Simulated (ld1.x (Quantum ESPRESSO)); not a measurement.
**An odd input for ld1.x (Quantum ESPRESSO) 7.5 (Pu)**

Command:

```bash
ld1.x < Pu.in > Pu.out
```

Input:

```
&input
   title='Pu', zed=94., rel=1, dft='PW91', iswitch=3,
   config='[Rn] 5f6 6d0 7s2 7p0',
   nld=4, rlderiv=3.60, eminld=-10.0, emaxld=5.0, deld=0.04
 /
 &inputp
   pseudotype=3, lpaw=.true., tm=.true., lloc=-1, rcloc=1.95,
   nlcc=.true., new_core_ps=.true.,
   which_augfun='PSQ', rmatch_augfun_nc=.true.,
   file_pseudopw='Pu.UPF', file_wfcaegen='ae.wfc', file_wfcncgen='nc.wfc', file_beta='beta', file_chi='chi', file_wfcusgen='us.wfc'
 /
8
6S  1  0   2.00   0.00  1.80  1.95  0.0
7S  2  0   2.00   0.00  1.80  1.95  0.0
6P  2  1   6.00   0.00  2.70  3.30  0.0
7P  3  1   0.00   0.00  2.70  3.30  0.0
5D  3  2  10.00   0.00  0.30  0.30  0.0
6D  4  2   0.00   0.00  1.25  1.40  0.0
5F  4  3   6.00   0.00  0.90  1.20  0.0
5F  4  3   0.00   3.85  0.90  1.20  0.0
 &test
   configts(1)='5d10 5f6 6s2 6p6 6d0 7s2 7p0'
 /
```

Output (end):

```
     s(3S/3S) =  1.000000  <r> =   0.1430  <r2> =    0.0234  r(max) =   0.1329
     s(3P/3P) =  1.000000  <r> =   0.1479  <r2> =    0.0254  r(max) =   0.1362
     s(4S/4S) =  1.000000  <r> =   0.3091  <r2> =    0.1078  r(max) =   0.2957
     s(4P/4P) =  1.000000  <r> =   0.3341  <r2> =    0.1266  r(max) =   0.3148
     s(3D/3D) =  1.000000  <r> =   0.1347  <r2> =    0.0212  r(max) =   0.1115
     s(5S/5S) =  1.000000  <r> =   0.6389  <r2> =    0.4561  r(max) =   0.6106
     s(5P/5P) =  1.000000  <r> =   0.7209  <r2> =    0.5830  r(max) =   0.6748
     s(4D/4D) =  1.000000  <r> =   0.3462  <r2> =    0.1378  r(max) =   0.3188
     s(6S/6S) =  1.000000  <r> =   1.4158  <r2> =    2.2411  r(max) =   1.2927
     s(5D/5D) =  1.000000  <r> =   0.8432  <r2> =    0.8076  r(max) =   0.7647
     s(4F/4F) =  1.000000  <r> =   0.3404  <r2> =    0.1354  r(max) =   0.2744
     s(6P/6P) =  1.000000  <r> =   1.7781  <r2> =    3.5705  r(max) =   1.5593
     s(5F/5F) =  1.000000  <r> =   1.4417  <r2> =    2.7281  r(max) =   0.9942
     s(6D/6D) =  1.000000  <r> =   3.6948  <r2> =   17.0470  r(max) =   2.4762
     s(7S/7S) =  1.000000  <r> =   4.1180  <r2> =   19.2849  r(max) =   3.4702
     s(7P/7P) =  1.000000  <r> =   6.4518  <r2> =   47.8358  r(max) =   5.1769

     ------------------------ End of All-electron run ------------------------

     --------------------- Generating PAW atomic setup --------------------

      Generating local potential from pseudized AE potential:
      Matching radius rcloc =   1.9500

      Local pseudo, rcloc= 1.928 Estimated cut-off energy=     6.79 Ry

      Computing core charge for nlcc:

       r > 0.60 : true rho core
      Core charge pseudized with two Bessel functions
      Integrated core pseudo-charge :  27.38
      Wfc-us  6S rcutus= 1.928  Estimated cut-off energy=    14.30 Ry
      Wfc-us  7S rcutus= 1.928  Estimated cut-off energy=    26.49 Ry
      Wfc-us  6P rcutus= 3.260  Estimated cut-off energy=     8.29 Ry
      Wfc-us  7P rcutus= 3.260  Estimated cut-off energy=    15.48 Ry
      Wfc-us  6D rcutus= 1.393  Estimated cut-off energy=   111.65 Ry
      Wfc-us  5F rcutus= 1.199  Estimated cut-off energy=   107.48 Ry
      Wfc-us  5F rcutus= 1.199  Estimated cut-off energy=   124.78 Ry

 %%%%%%%%%%%%%%%%%%%%%%%%%%%%%%%%%%%%%%%%%%%%%%%%%%%%%%%%%%%%%%%%%%%%%%%%%%%%%%
     Error in routine invmat (5):
     error in DGETRF
 %%%%%%%%%%%%%%%%%%%%%%%%%%%%%%%%%%%%%%%%%%%%%%%%%%%%%%%%%%%%%%%%%%%%%%%%%%%%%%

     stopping ...
```

This input was made by a single change from one that runs to its end. What was changed?

The change: radius of 5D set to 0.30 bohr. The program stops during the generation: "invmat: error in DGETRF".

Cost: of two timed runs behind this (1 unconverged or failed), the shorter lasted 0.68 s of wall time and the longer 2.6 s, on one thread (processor not recorded).
